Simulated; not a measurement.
Reactions of CH$_{8}$FNSi$_{2}$, SMILES `C[SiH2]N[SiH2]F`.

Program: an electronic-structure code. Geometries: PBE0-D4/def2-TZVP. ΔE: electronic, gas phase. CCSD(T)/CBS adds triple-zeta CCSD(T) − MP2 to the extrapolated MP2 energy (def2 sets, frozen cores). This one scheme is used for every species. DFT in def2-TZVPP. B3LYP here is the variant with VWN-RPA as its local correlation; programs differ in this. Each species was taken in one conformer, which may not be the lowest.

```
                                                                           reaction  B3LYP-D4 (eV)  ωB97M-V (eV)  PBE0-D4 (eV)  HF/CBS(def2) (eV)
                                  `C[SiH2]N[SiH2]F` + H₂O → `C[SiH2]O` + `N[SiH2]F`          -0.34         -0.35         -0.31              -0.46
           `C[SiH2]N[SiH2]F` + `C[SiH](F)C#N` → `F[SiH2]N[SiH3]` + `C[Si](C)(F)C#N`          -0.10         -0.11         -0.10              -0.09
`C[SiH2]N[SiH2]F` + `C[O][Al]([OH])[F]` → `CO[SiH2]N[SiH2]F` + `[CH3][Al]([OH])[F]`           0.17          0.14          0.17               0.19
                      `C[SiH2]N[SiH2]F` + `C=C(O)F` → `C=C(F)O[SiH2]C` + `N[SiH2]F`          -0.40         -0.38         -0.34              -0.45
                    `C[SiH2]N[SiH2]F` + `N[SiH2]S` → `N[SiH2]S[SiH2]F` + `C[SiH2]N`           0.09          0.08          0.01               0.22
              `C[SiH2]N[SiH2]F` + `CN[SiH2]Cl` → `CN([SiH2]F)[SiH2]Cl` + `C[SiH2]N`           0.13          0.12          0.13               0.20
                              `C[SiH2]N[SiH2]F` + `C=N` → `C=N[SiH2]C` + `N[SiH2]F`           0.17          0.18          0.18               0.17
```

(1) Give the CCSD(T)/CBS values in the same order. (Best estimate.)

Largest T1 diagnostic: 0.012, for `C[SiH](F)C#N`.

Results:

(1) The program gave: -0.30, -0.10, 0.17, -0.37, 0.09, 0.11, 0.21 eV.

Wall times of runs on species here (3 to 14 atoms): PBE0-D4/def2-TZVPP single point (19 runs), 0.2 to 7 s each on 2 to 4 threads, plus one NVIDIA H100 GPU for 3 of the runs; PBE0-D4/def2-TZVP vibrational analysis (14 runs), 0.8 s to 4 min each on 2 to 4 threads, plus one NVIDIA H100 GPU for one of the runs. They ran on various AMD EPYC and Arm Neoverse processors (where recorded). Some hosts and some GPUs were shared, and the program was a development build.
